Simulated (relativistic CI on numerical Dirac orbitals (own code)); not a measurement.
Slater and spin-orbit integrals, Md⁷⁺

Calculated at this level of theory: Dirac-Coulomb-Breit CI, separate exchange-only KLI orbitals for each configuration, a model potential for QED, unscaled Slater integrals (own radial code, finite nucleus).

Slater integrals F^k, G^k are unscaled and averaged over j, outside the closed core [Xe] 4f14 5d10; ζ comes from projecting the Hamiltonian with its Breit term on Σ l·s of the shell.

- 5f⁸6s²6p⁶: F^2(5f,5f) = 109180, F^4(5f,5f) = 72471, F^6(5f,5f) = 53671, ζ(5f) = 5779.3 cm⁻¹; <r>(5f) = 0.9262, <r^2>(5f) = 0.9993 (bohr units).
- 5f⁹6s²6p⁵: F^2(5f,5f) = 107790, F^4(5f,5f) = 71447, F^6(5f,5f) = 52870, ζ(5f) = 5515.6, F^2(5f,6p) = 71792, G^2(5f,6p) = 41482, G^4(5f,6p) = 32012, ζ(6p) = 115350 cm⁻¹; <r>(5f) = 0.9371, <r^2>(5f) = 1.024, <r>(6p) = 1.375, <r^2>(6p) = 2.11 (bohr units).
- 5f⁷6s²6p⁶7s: F^2(5f,5f) = 111560, F^4(5f,5f) = 74240, F^6(5f,5f) = 55060, ζ(5f) = 6026.3, G^3(5f,7s) = 7077.4 cm⁻¹; <r>(5f) = 0.9089, <r^2>(5f) = 0.9591, <r>(7s) = 2.274, <r^2>(7s) = 5.71 (bohr units).

Averages of the first 5 configurations, taken without configuration mixing, which lowers the lowest level and can move excited configurations by several eV; other configurations of the list can lie among them:

```csv
Configuration,Parity,States,Average energy above the lowest level (eV)
5f⁸6s²6p⁶,even,3003,11.9
5f⁹6s²6p⁵,even,12012,23.4
5f⁷6s²6p⁶7s,odd,6864,56.3
5f⁹6s6p⁶,odd,4004,68.6
5f⁹6p⁶7s,odd,4004,168.3
```

Time and hardware: the run behind this needed 2.5 s on one thread (processor not recorded).
